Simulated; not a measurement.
Consider the cleavage of the B–B bond: `BB1CC1` + `[OH][AlH2]` → `[AlH2][O]B1CC1` + BH₃.

Computed with an electronic-structure code on PBE0-D4/def2-TZVP structures; ΔE is electronic, products minus reactants. CCSD(T)/CBS is the MP2 limit (def2-TZVPP, def2-QZVPP) plus CCSD(T) − MP2 in def2-TZVPP, frozen cores. This one scheme is used for every species. Functionals use def2-TZVPP. B3LYP here is the variant with VWN-RPA as its local correlation; programs differ in this. One conformer a species, not always the lowest.

CCSD(T)/CBS gives -0.99 eV.

**Question.** Another level gave -1.06 eV. Which?
A. MP2/def2-TZVPP
B. r2SCAN/def2-TZVPP
C. B3LYP/def2-TZVPP
D. B2PLYP/def2-TZVPP

**Answer.** A. MP2/def2-TZVPP -1.06, B2PLYP -1.01, r2SCAN -0.83, B3LYP -0.96 eV.

Largest T1 diagnostic among the species: 0.014.

From PBE to PBE0 (25 % exact exchange), in def2-TZVPP and without D4, ΔE moves by −0.12 eV. In def2-TZVPP, CCSD(T) changes the Hartree–Fock value by +0.27 eV (the triples alone add +0.03 eV) and MP2 changes it by +0.23 eV.

CCSD(T)/CBS has its own doubt, a few kJ/mol and more with outer-core shells, so smaller differences from it don't rank the levels.

Wall times of runs on species here (4 to 11 atoms): PBE0-D4/def2-TZVPP single point (4 runs), 0.45 to 2.3 s each; CCSD(T)/def2-TZVPP single point (4 runs), 0.85 to 79 s each. They ran on 2 to 4 threads of AMD EPYC 7B13 or Arm Neoverse V2 (where recorded). Some hosts were shared with other jobs. The program was a development build.
